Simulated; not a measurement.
Species: (FGeO1.5)8 cube, charge 0, multiplicity 1, gas phase. Level: PBE-D3(BJ)/def2-SVP. The multiplicity was assumed; other spin states weren't computed. The geometry has Oh symmetry (within 0.05 Å) and had no frequency check at the DFT level, so a distortion to lower symmetry isn't ruled out. 1 Ha = 27.2114 eV.

```json
[
 {"state (all at the geometry of the parent)": "parent, N electrons", "total energy (Ha)": "-18310.89725"},
 {"state (all at the geometry of the parent)": "N − 1 electrons", "total energy (Ha)": "-18310.50456"},
 {"state (all at the geometry of the parent)": "N + 1 electrons", "total energy (Ha)": "-18310.99530"}
]
```

The Kohn–Sham HOMO–LUMO gap of the parent is 4.22 eV, and the atom farthest from the centroid lies 4.6 Å from it.

### Question
Work out the vertical ionisation energy, the vertical electron affinity and the fundamental gap. Read what the fundamental gap exceeds the Kohn–Sham gap by as a charging energy e²/C, and give C and the radius of a conducting sphere of that capacitance.

### Answer
IE = E(N − 1) − E(N) = 0.39269 Ha = 10.69 eV. EA = E(N) − E(N + 1) = 0.09805 Ha = 2.67 eV. Both are measured against an electron at rest far away. Fundamental gap IE − EA = 8.02 eV. The basis has no diffuse functions, which puts the anion too high, so the affinity is too small and the gap too large. Charging energy U = 8.02 − 4.22 = 3.80 eV. C = e²/U = 0.1602 aF·eV / 3.80 eV = 0.042 aF. A sphere has C = 4πε₀R, so R = 14.40 eV·Å / U = 3.8 Å, against 4.6 Å to the farthest nucleus. The reading is a model: it holds as far as a semilocal functional adds the electron as a classical charge, and a dielectric around the species lowers U.
